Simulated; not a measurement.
Geometry optimisation, RKS LDA/STO-3G.

Input file:

```yaml
crystal:
  periodic: [false, false, false]
  atoms:
    - { symbol: Li, position_ang: [2.59046, -2.03084, 1.61501] }
    - { symbol: "N", position_ang: [1.40155, -1.05408, 0.84603] }
    - { symbol: Si, position_ang: [0.5996, 0.07858, 0.06042] }
    - { symbol: C, position_ang: [-1.23471, 0.27884, -0.37889] }
    - { symbol: Cl, position_ang: [1.47428, 1.77692, -0.7445] }
    - { symbol: H, position_ang: [-1.65824, 1.1656, 0.08948] }
    - { symbol: H, position_ang: [-1.37887, 0.37058, -1.45345] }
    - { symbol: H, position_ang: [-1.79407, -0.5856, -0.0341] }
basis:
  gaussian: { orbitals: STO-3G }
hamiltonian:
  xc: lda
relax:
  f_tol: 0.02
  max_steps: 40
```

Launched with:

```bash
$ dft run input.yaml --threads 1 --pin off --max-ram 2048MiB --backend cpu --events-out ev --progress --plain --runs-dir out
```

Task: Where does it end, and by what steps?

Result: It converged. Limits of this set-up: minimal basis. After 8 steps the energy has fallen by 0.172 eV; Li1 moved furthest, 0.30 Å.

```csv
step,energy less start (eV),largest force component (eV/Å),accepted
0,0.0000,1.331,yes
1,-0.1393,0.673,yes
2,-0.1577,0.221,yes
3,-0.1601,0.077,yes
4,-0.1635,0.186,yes
5,-0.1676,0.099,yes
6,-0.1707,0.144,yes
7,-0.1718,0.029,yes
8,-0.1719,0.005,yes
```

```xyz
8
Properties=species:S:1:pos:R:3
Li 2.299 -2.092 1.590
N 1.477 -0.965 0.801
Si 0.626 0.158 0.022
C -1.198 0.239 -0.350
Cl 1.507 1.891 -0.785
H -1.645 1.130 0.114
H -1.367 0.297 -1.435
H -1.699 -0.658 0.043
```

Time of the run: 24 s on 1 CPU thread of a shared host.
